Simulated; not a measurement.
Numerical settings for neutral actinium, [Rn] 6d1 7s2. Method: Dirac Kohn-Sham, PBE, spin-unpolarised, spherical densities, point nucleus; open shells fill j = l - 1/2 first; computed with a radial shooting solver on a logarithmic mesh with Libxc functionals. The defaults (mesh step 0.008 in ln r, mesh end at 40 bohr or more with all orbitals vanishing there, Anderson mixing 0.5 over 9 steps, residual threshold near 1e-9 with the energy settled to 1e-9 hartree or 1e-11 of itself, here a cap of 73 iterations) give E = -25786.091 hartree and 6d3/2 at -2.405 eV in 15 iterations. Run on one thread of a shared host, so times are rough (Arm Neoverse V1): 0.23 s of CPU time, 0.23 s wall, 15 iterations on 2728 mesh points. One setting is changed at a time: mesh step in ln r 0.003; mesh step in ln r 0.12; mesh step in ln r 0.2; mesh end (bohr) 3; mesh end (bohr) 5; residual threshold 0.1; residual threshold 1e-16; mixing 1.5; linear mixing, mixing 0.5; linear mixing, mixing 0.2; mixing history 2; iteration cap 3. Which runs fail to converge, and which converge to a wrong energy?

Answer. Not converged within the cap: mesh step in ln r 0.12; mesh step in ln r 0.2; residual threshold 1e-16; linear mixing, mixing 0.2; iteration cap 3. Settled on a wrong energy, with an occupied level pushed above zero by the early mesh end: mesh end (bohr) 3 (+6.27 hartree); mesh end (bohr) 5 (+0.479 hartree). Apart from these: no run marked as converged misses the energy by more than 1 mhartree.
